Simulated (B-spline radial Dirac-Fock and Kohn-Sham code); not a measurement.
**Elastic scattering of 6.02 keV positrons by the Cm atom**

Calculated with a radial finite-basis atomic code, using relativistic (Dirac) partial waves in the static field of the Dirac-Fock atom, without polarisation or absorption potentials.

The run's input, task.json:

```json
{"items": [{
  "Z": 96,
  "q": 0,
  "cfg": [[1, 0, 2], [2, 0, 2], [2, 1, 6], [3, 0, 2], [3, 1, 6], [3, 2, 10], [4, 0, 2], [4, 1, 6], [4, 2, 10], [4, 3, 14], [5, 0, 2], [5, 1, 6], [5, 2, 10], [5, 3, 7], [6, 0, 2], [6, 1, 6], [6, 2, 1], [7, 0, 2]],
  "A": 247,
  "rrms": 5.8153,
  "do": "elastic",
  "energies": [[6020.0, 1]],
  "theta": [0, 10, 20, 30, 40, 50, 60, 70, 80, 90, 100, 110, 120, 130, 140, 150, 160, 170, 180]
}]}
```

Command: `python xray2_run.py task.json out`

| θ (°) | dσ/dΩ (a₀²/sr) |
| --- | --- |
| 0 | 584 |
| 10 | 5.90 |
| 20 | 0.791 |
| 30 | 0.239 |
| 40 | 0.0997 |
| 50 | 0.0510 |
| 60 | 0.0299 |
| 70 | 0.0193 |
| 80 | 0.0134 |
| 90 | 0.00986 |
| 100 | 0.00759 |
| 110 | 0.00608 |
| 120 | 0.00505 |
| 130 | 0.00433 |
| 140 | 0.00383 |
| 150 | 0.00349 |
| 160 | 0.00327 |
| 170 | 0.00314 |
| 180 | 0.00310 |

The total elastic cross section is 5.50 a₀², the first transport cross section 0.181 a₀² and the second, weighted with (3/2) sin²θ, 0.371 a₀². The mean deflection is ⟨1 − cos θ⟩ = 0.0330, and 0.63 % of the collisions scatter beyond 90°.

Phase shifts modulo π (rad) for κ = −1 to −5: 0.977, -0.998, -0.155, 0.462, 0.922.
